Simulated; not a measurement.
Values are calculated unless marked as measured or tabulated.
The table gives one normalised radial function P(r) = r R(r) of No61+ in [Kr] 4d5 (r in bohr). Level of theory: scalar-relativistic Kohn-Sham, LDA (Slater exchange, VWN5 correlation), spin-polarised, spherical densities, finite nucleus; open shells are filled with parallel spins first (spin-orbit coupling, left out, can overturn this in heavy ions); Fermi nuclear charge, rms radius 5.9 fm (estimated from 0.836 A^(1/3) + 0.57 fm) (a radial shooting solver on a logarithmic mesh with Libxc functionals).

| r | P |
|---|---|
| 0.001816 | 0.0008 |
| 0.002309 | 0.0016 |
| 0.002911 | 0.0028 |
| 0.003701 | 0.0053 |
| 0.004668 | 0.0096 |
| 0.005934 | 0.0179 |
| 0.007543 | 0.0328 |
| 0.009513 | 0.0587 |
| 0.01209 | 0.1055 |
| 0.01525 | 0.1829 |
| 0.01939 | 0.3153 |
| 0.02465 | 0.5267 |
| 0.03108 | 0.8320 |
| 0.03951 | 1.2692 |
| 0.05023 | 1.8143 |
| 0.06335 | 2.3728 |
| 0.08053 | 2.8365 |
| 0.1016 | 2.9944 |
| 0.1291 | 2.7213 |
| 0.1641 | 2.0419 |
| 0.207 | 1.2328 |
| 0.2631 | 0.5456 |
| 0.3345 | 0.1662 |
| 0.4218 | 0.0337 |
| 0.5363 | 0.0036 |
| 0.6763 | 0.0002 |
| 0.8597 | 0.0000 |

Which n and l does it have? It may be an empty orbital.

Answer. n = 3, l = 2: the number of nodes gives n - l - 1 = 0, the rise at small r (about r^(l+1), flatter next to the nucleus through relativity) gives l, and the extent must fit the shell. The curve is that of 3d down; the table hardly tells the two spins apart. 3d down: eigenvalue -8240.2 eV, 0 radial nodes, <r> = 0.119 bohr, 90 % of the charge inside 0.184 bohr.

The calculation behind this took 0.18 s on one thread (processor not recorded).
